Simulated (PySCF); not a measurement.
Bonds: B1-O4 1.338 Å, O4-C5 1.425 Å, C5-C6 1.516 Å, C5-C7 1.516 Å. B1 carries H2, H3; C5 carries H8; C6 carries H9, H10, H11; C7 carries H12, H13, H14.

[PySCF 2.14.0 with density-fitted response routines: PBE0/pcSseg-1 with gauge-including orbitals; geometry from PBE0-D3(BJ)/def2-SVP; in vacuum; averaged over atoms made equivalent by symmetry, fast rotation or ring inversion; a single conformation; relativity neglected]

Scale: 13C and 1H vs TMS; 11B vs BF3·OEt2; 17O vs H2O (reference shieldings calculated alike).

```csv
atoms,nucleus,count,Hirshfeld charge,δ (ppm)
O4,17O,1,-0.14,273.9
H9/H10/H11/H12/H13/H14,1H,6,0.04,1.29
H2/H3,1H,2,-0.07,?
C6/C7,13C,2,-0.12,?
B1,11B,1,0.15,45.9
C5,13C,1,0.06,80.7
H8,1H,1,0.04,4.02
```

Complete the table.

## Answers


- C6/C7: 26.5 ppm, carbon bonded to C, 3 H
- H2/H3: 5.12 ppm, hydrogen on a boron bonded to O

Hydrogens on boron are broadened and split by 11B (spin 3/2, 80 %) and 10B (spin 3). Shifts are as computed. Against solution values, carbons near 30 ppm lie about +2 ppm off and those near 130 ppm about +5 ppm. Of 1309 compounds with measured shifts, 239 miss one by over three times the rms of a fit or turn the order of signals round; such compounds aren't used in these exercises. Unscaled 17O shifts of doubly bonded oxygen tend to come out too high, by tens of ppm or more. Experimental scales use liquid or dissolved standards, which lie at an offset from isolated H2O (liquid H2O: subtract about 36 ppm).

Run time: the PBE0/pcSseg-1 NMR shielding run behind this (14 atoms in its input) needed 14 s of wall time on one thread of Arm Neoverse V1, with a peak memory of 0.74 GiB. The host was shared with other jobs.
